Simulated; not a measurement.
Calculated with an electronic-structure code (gas phase, PBE0-D4/def2-TZVP geometries, no zero-point term in ΔE). CCSD(T)/CBS adds triple-zeta CCSD(T) − MP2 to the extrapolated MP2 energy (def2 sets, frozen cores). This one scheme is used for every species. Double bonds are as drawn, so ΔE can hold a change between cis and trans. DFT in def2-TZVPP. Each species was taken in one conformer, which may not be the lowest.

`N=[CH][AlH2]` + `F/C=C\S` → `F/C=C/[S][AlH2]` + `C=N`  (ligand exchange at the Al–C bond)

```json
{"level": "PBE", "ΔE (kcal/mol)": "-28.2"}
{"level": "MP2/CBS(def2)", "ΔE (kcal/mol)": "-30.4"}
```

(1) What does CCSD(T)/CBS give? (An estimate is asked.)

Largest T1 diagnostic among the species: 0.013.

Results:

(1) The program gave: -28.3 kcal/mol. The listed levels differ from it by 0.1, -2.1 kcal/mol.

In def2-TZVPP, CCSD(T) changes the Hartree–Fock value by −3.0 kcal/mol (the triples alone add −0.9 kcal/mol) and MP2 changes it by −5.1 kcal/mol. The D4 term adds −1.2 kcal/mol with B3LYP and −0.6 kcal/mol with PBE0; it sums over pairs of atoms, weighted by their polarisabilities, and B3LYP, whose exchange is more repulsive, gets the larger term.

B3LYP here is the variant with VWN-RPA as its local correlation; programs differ in this.

CCSD(T)/CBS has its own doubt, a few kJ/mol and more with outer-core shells, so smaller differences from it don't rank the levels.

Wall-clock times of runs on species here (5 to 9 atoms): PBE0-D4/def2-TZVPP single point (4 runs), 0.8 to 2.8 s each on 2 to 4 threads; PBE0-D4/def2-TZVP vibrational analysis (3 runs), 11 to 62 s each on 2 threads. They ran on Arm Neoverse V1 or Arm Neoverse V2 (where recorded). Some hosts were shared, and the program was a development build.
